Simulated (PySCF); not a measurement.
CH3 (SMILES [CH3]), doublet, geometry from GFN2-xTB.

PySCF was given this input:
```python
from pyscf import gto, scf, dft

mol = gto.Mole()
mol.atom = '''
    C     0.00000000   -0.00000000    0.00000000
    H    -0.02827582    1.06704109   -0.00728260
    H     0.93823542   -0.50900640    0.00748446
    H    -0.90995960   -0.55803469   -0.00020186
'''
mol.basis = 'aug-cc-pvdz'
mol.spin = 1
mol.verbose = 4
mol.build()

mf = dft.UKS(mol)
mf.xc = 'pbe0'
mf.kernel()
mf.analyze()
```

What does this run give for the number of basis functions, HOMO energy?


The number of basis functions is 50 and the HOMO energy comes out as -6.80 eV.

These values belong to the state on which the SCF converged, which isn't shown to be the lowest.
